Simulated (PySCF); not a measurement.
# Assigning NMR signals

Geometry:
```csv
atom,x (Å),y (Å),z (Å)
F1,2.640,-0.737,1.092
C2,2.186,-0.040,0.015
F3,2.671,-0.695,-1.074
C4,0.683,0.012,-0.002
C5,-0.037,-1.173,-0.092
C6,-1.420,-1.140,-0.096
C7,-2.084,0.073,-0.010
C8,-1.366,1.254,0.076
C9,0.018,1.227,0.079
H10,2.656,0.955,0.042
H11,0.492,-2.111,-0.159
H12,-1.978,-2.061,-0.166
H13,-3.163,0.099,-0.009
H14,-1.883,2.199,0.140
H15,0.580,2.147,0.145
```

All values are calculated (PySCF 2.14): coordinates at the GFN2-xTB level, shielding tensors at PBE0/pcSseg-1 (GIAO). No solvent model, averaged over atoms made equivalent by symmetry, fast rotation or ring inversion, non-relativistic Hamiltonian, a single conformation.

Scale: TMS for ¹³C (186.93 ppm) and ¹H (31.72 ppm) (reference shieldings calculated alike).

Q: Assign these signals to the numbered atoms. ¹³C{¹H} NMR (computed): δ 142.4 (C), 136.5 (CH), 134.2 (CH), 133.0 (CH), 122.8 (CH).

A: 
| δ (ppm) | atoms | environment | reason |
| --- | --- | --- | --- |
| 142.4 | C4 | substituted aromatic carbon | – |
| 136.5 | C7 | aromatic CH | the aromatic region |
| 134.2 | C6/C8 | aromatic CH | – |
| 133.0 | C5/C9 | aromatic CH | – |
| 122.8 | C2 | sp3 CH bonded to 2 F, on an aromatic ring | 2 electronegative neighbours deshield it |

C6/C8 and C5/C9 lie closer than the usual error of such a calculation, so a measured spectrum could show them in the other order.

Q: Assign these signals to the numbered atoms. ¹H NMR (500 MHz, computed): δ 7.93 (m, 2H), 7.81 (m, 1H), 7.80 (m, 2H), 6.79 (m, 1H).

A: 
| δ (ppm) | atoms | environment | reason |
| --- | --- | --- | --- |
| 7.93 | H11/H15 | hydrogen on an aromatic CH | ring-current deshielding |
| 7.81 | H13 | hydrogen on an aromatic CH | – |
| 7.80 | H12/H14 | hydrogen on an aromatic CH | – |
| 6.79 | H10 | hydrogen on an sp3 CH bonded to 2 F, on an aromatic ring | its carbon carries F, hence the downfield position |

H11/H15 and H13; H13 and H12/H14 lie closer than the usual error of such a calculation, so a measured spectrum could show them in the other order.

Splittings by ¹⁹F in the carbon and heteronuclear signals aren't shown, as no couplings were computed. Shifts are as computed. Against solution values, carbons near 30 ppm lie about +3 ppm off and those near 130 ppm about +5 ppm. Of 1211 compounds with measured shifts, 218 miss one by over three times the rms of a fit or turn the order of signals round; such compounds aren't used in these exercises. Multiplicities follow the n + 1 count of equivalent neighbours, as no J values were calculated; m marks all less simple cases, F and P coupling included.

Cost: the PBE0/pcSseg-1 NMR shielding run behind this (15 atoms in its input) needed 25 s on one thread (processor not recorded).
